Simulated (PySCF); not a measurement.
The PySCF input:
```python
from pyscf import gto, scf, dft

mol = gto.M(
    atom='''
C     3.07027258   -0.01567043   -0.32478719
C     1.82565138   -0.46648624   -0.30086642
F     1.53016865   -1.72448273   -0.67418117
C     0.65647685    0.35621255    0.13029238
O     0.76691577    1.50122318    0.49541217
O    -0.47370511   -0.32778387    0.06554016
C    -1.68533093    0.34296518    0.45358926
C    -2.65371751   -0.73205704    0.92262536
C    -2.22773251    1.13709689   -0.72950468
H     3.89167932   -0.63326489   -0.64076467
H     3.26506328    0.99546824   -0.01920767
H    -1.43839373    1.03014318    1.27352199
H    -2.22329438   -1.29461969    1.74684658
H    -2.86528980   -1.41878919    0.10733779
H    -3.58066546   -0.27284158    1.25317888
H    -3.15531085    1.62714710   -0.44835409
H    -2.41577657    0.47194785   -1.56921756
H    -1.50893430    1.89527365   -1.03142154
''',
    basis='sto-3g',
    verbose=4,
)

mf = dft.RKS(mol)
mf.xc = 'b3lyp'
mf.kernel()
```

Question: What is the computed HOMO energy (B3LYP/STO-3G run with PySCF)?

Answer: -4.06 eV

Question: What is the computed number of basis functions (B3LYP/STO-3G)?

Answer: 54

Question: What is the computed HOMO-LUMO gap (B3LYP/STO-3G)?

Answer: 6.00 eV

Question: Give the dipole moment at the level B3LYP/STO-3G.

Answer: 1.49 D

Question: Predict the nuclear repulsion energy from B3LYP/STO-3G.

Answer: 464.8309 Eh

Question: Give the Mulliken (on the basis functions themselves) charges in atom order at the level B3LYP/STO-3G.

Answer: C1 -0.20, C2 0.08, F3 -0.06, C4 0.23, O5 -0.24, O6 -0.20, C7 0.05, C8 -0.23, C9 -0.24, H10 0.09, H11 0.10, H12 0.09, H13 0.09, H14 0.09, H15 0.09, H16 0.09, H17 0.09, H18 0.09
